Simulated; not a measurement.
Lu III, configuration [Xe] 4f14 6s1. Calculated with a radial shooting solver on a logarithmic mesh with Libxc functionals: scalar-relativistic Kohn-Sham, LDA (Slater exchange, Perdew-Wang correlation), spin-polarised, spherical densities, point nucleus; open shells are filled with parallel spins first (spin-orbit coupling, left out, can overturn this in heavy ions).

Normalised radial functions P(r) = r R(r), r in bohr:

```
   r/bohr * 5p up, o 6s up, + 6s down (the largest magnitude, 0.943, reaches the edge; | marks zero, & curves that meet)
0.0009547                             *&
 0.001294                             *&
  0.00174                             *&
 0.002358                             *&
 0.003195                             *&
  0.00433                             * &
 0.005869                             |*&
 0.007891                             |*&
  0.01069                             | &
  0.01449                             |& *
  0.01964                             |&  *
  0.02662                            &|     *
  0.03608                           & |      *
  0.04851                          &  |     *
  0.06574                           & |   *
  0.08909                            *&
   0.1207                      *      |  &
   0.1636                    *        |   &
     0.22                         *   |&
   0.2982                         &   |       *
   0.4041                       &     |             *
   0.5477                             &     *
   0.7422                 *           |       &
   0.9979   *                         |        &
    1.352  *                          |&
    1.833           *      &          |
    2.484          &          *       |
    3.367            &              * |
    4.526                   +o        *
    6.134                          &  *
    8.314                             &
```

5p up: eigenvalue -49.103 eV, 3 radial nodes at r = 0.0832, 0.243, 0.610 bohr, <r> = 1.38 bohr, 90 % of the charge inside 2.03 bohr. 6s up: eigenvalue -18.304 eV, 5 radial nodes at r = 0.0231, 0.0921, 0.239, 0.553, 1.40 bohr, <r> = 3.02 bohr, 90 % of the charge inside 4.32 bohr. 6s down (empty): eigenvalue -17.324 eV, 5 radial nodes at r = 0.0231, 0.0921, 0.239, 0.552, 1.39 bohr, <r> = 3.03 bohr, 90 % of the charge inside 4.37 bohr.

The run behind this needed 0.32 s of wall time on one thread of Arm Neoverse V2. The host was shared with other jobs.
